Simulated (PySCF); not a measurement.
Two species compared at the same levels of theory.

First species: C8H13ClO.
SMILES: `C=C[C@@H](Cl)C(C)(C)CC=O`

Second species: C6H11ClO2Si.
SMILES: `CC(=O)O[Si@@H](Cl)CC1CC1`

Levels: PBE0/pcSseg-1 for dipole moment, HOMO energy, LUMO energy and HOMO–LUMO gap; GFN2-xTB for rotational constant A and rotational constant C. Geometries: GFN2-xTB. All species are isolated and taken at one optimised geometry, non-relativistic unless stated; the electronic structure was computed with PySCF and density fitting.

The conformers computed, where there is a choice (atom-mapped SMILES and torsion angles):
- `[CH2:1]=[CH:2][C@@H:3]([Cl:4])[C:5]([CH3:6])([CH3:7])[CH2:8][CH:9]=[O:10]`: C1–C2–C3–Cl4 -22°, C2–C3–C5–C6 -61°, C3–C5–C8–C9 -59°, C5–C8–C9–O10 2°
- `[CH3:1][C:2](=[O:3])[O:4][Si@@H:5]([Cl:6])[CH2:7][CH:8]1[CH2:9][CH2:10]1`: C1–C2–O4–Si5 179°, C2–O4–Si5–Cl6 -177°, O4–Si5–C7–C8 -50°, Si5–C7–C8–C9 155°

Values for the first species:

- Dipole moment: 2.60 D
- HOMO energy: -7.39 eV
- LUMO energy: -0.74 eV
- HOMO–LUMO gap: 6.65 eV
- Rotational constant A: 1.528 GHz
- Rotational constant C: 0.783 GHz

(1) Estimate the same properties for the second species, and the change in each.

## Answers

(1) 
```csv
property,first,second,second less first
dipole moment,2.60 D,1.01 D,-1.59 D
HOMO energy,-7.39 eV,-7.86 eV,-0.47 eV
LUMO energy,-0.74 eV,-0.08 eV,+0.66 eV
HOMO–LUMO gap,6.65 eV,7.78 eV,+1.13 eV
rotational constant A,1.528 GHz,0.923 GHz,-0.605 GHz
rotational constant C,0.783 GHz,0.555 GHz,-0.228 GHz
```

On the first: In atomic units the dipole is 1.02 e·bohr (1 au = 2.5417 D).

On the second: A dipole of 1.01 D is allowed in C1, and pure rotational transitions are dipole-allowed. In atomic units the dipole is 0.40 e·bohr (1 au = 2.5417 D).

Time and hardware: of two timed runs behind this (PBE0/pcSseg-1 NMR shielding; inputs of 21 to 23 atoms), the shorter took 58 s of wall time and the longer 1.8 min, on one thread of Arm Neoverse V2 or Intel Xeon Platinum 8259CL. The hosts were shared with other jobs, which can slow a run.
